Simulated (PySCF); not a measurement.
Spinor energies of No(88+) (nobelium, charge +88)

Start: [Ne] 3s2 3p2; 3p1/2 filled at m_j = -1/2, +1/2. Calculated with PySCF 2.14 in an uncontracted even-tempered set (17 s from 40 bohr⁻², ratio 2.4; 15 p from 52 bohr⁻², ratio 2.4; 4 d from 170 bohr⁻², ratio 2.6; 4 f from 250 bohr⁻², ratio 2.6): generalised Hartree-Fock with the X2C-1e Hamiltonian and a Gaussian nucleus; one run each with spin-orbit coupling (SO) switched off, then screened by Boettger's factors.

```json
{"spinor shell": "1s1/2", "electrons": "2", "ε, spin-free (eV)": "-159435.2", "ε, screened SO (eV)": "-159236.2", "weight of nominal j (screened SO)": "1.000", "rms radius, screened SO (bohr)": "0.0129"}
{"spinor shell": "2s1/2", "electrons": "2", "ε, spin-free (eV)": "-38211.5", "ε, screened SO (eV)": "-38135.6", "weight of nominal j (screened SO)": "1.000", "rms radius, screened SO (bohr)": "0.0519"}
{"spinor shell": "2p1/2", "electrons": "2", "ε, spin-free (eV)": "-32301.2", "ε, screened SO (eV)": "-37284.4", "weight of nominal j (screened SO)": "1.000", "rms radius, screened SO (bohr)": "0.0429"}
{"spinor shell": "2p3/2", "electrons": "4", "ε, spin-free (eV)": "-32301.2", "ε, screened SO (eV)": "-30645.9", "weight of nominal j (screened SO)": "1.000", "rms radius, screened SO (bohr)": "0.0535"}
{"spinor shell": "3s1/2", "electrons": "2", "ε, spin-free (eV)": "-15293.4", "ε, screened SO (eV)": "-15266.6", "weight of nominal j (screened SO)": "1.000", "rms radius, screened SO (bohr)": "0.127"}
{"spinor shell": "3p1/2", "electrons": "2", "ε, spin-free (eV)": "-13652.6", "ε, screened SO (eV)": "-14974.8", "weight of nominal j (screened SO)": "1.000", "rms radius, screened SO (bohr)": "0.119"}
```

```csv
quantity,spin-free,screened SO
E (hartree),-25272.95274,-25508.84927
M_J,0,0
⟨J²⟩,2.000,0.000
⟨L²⟩,2.000,1.407
⟨S²⟩,2.000,1.407
```

Breit and QED terms are absent; they matter most for the inner s and p1/2 levels.

Densities and radii are taken from the X2C orbitals without a picture-change correction, which distorts them close to the nucleus.

Without spin-orbit coupling the j labels of p, d and f shells carry no meaning; the spin-free column gives the mean over the occupied spinors of each nl shell.

Time and hardware: of two timed runs behind this, the shorter needed 5.5 s of wall time and the longer 10 s, on one thread of Arm Neoverse N1. The hosts were shared with other jobs. Work shared with other runs, such as the integrals, isn't counted.
